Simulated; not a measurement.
Cu(AsH3)(SeMe) (CH₆AsCuSe). Charge 0, multiplicity 1. Geometry PBE-D4/def2-SVP; atoms count from 1.

```xyz
10

Cu    0.212   -0.807   -0.205
As   -0.137   -0.766   -2.463
H    -1.491   -0.369   -3.053
H     0.032   -2.046   -3.279
H     0.702    0.127   -3.380
Se    0.592   -0.924    2.015
C     0.090    0.936    2.504
H     0.745    1.675    2.005
H     0.223    1.026    3.599
H    -0.967    1.148    2.257
```

(1) Estimate the Mulliken populations from the PBE0/def2-TZVP orbitals of the program.

(2) And the Mayer bond orders between bonded heavy atoms (over 0.3)?

Results:

(1) 
```
atom  charge (e)  d electrons
 Cu1       -0.14         9.84
 As2        0.10            –
  H3        0.10            –
  H4        0.11            –
  H5        0.10            –
 Se6       -0.28            –
  C7       -0.40            –
  H8        0.13            –
  H9        0.14            –
 H10        0.13            –
```
Mulliken values and Mayer orders depend strongly on the basis.

(2) Cu1–As2 0.81 (2.28 Å); Cu1–Se6 1.04 (2.26 Å); Se6–C7 0.97 (1.99 Å).
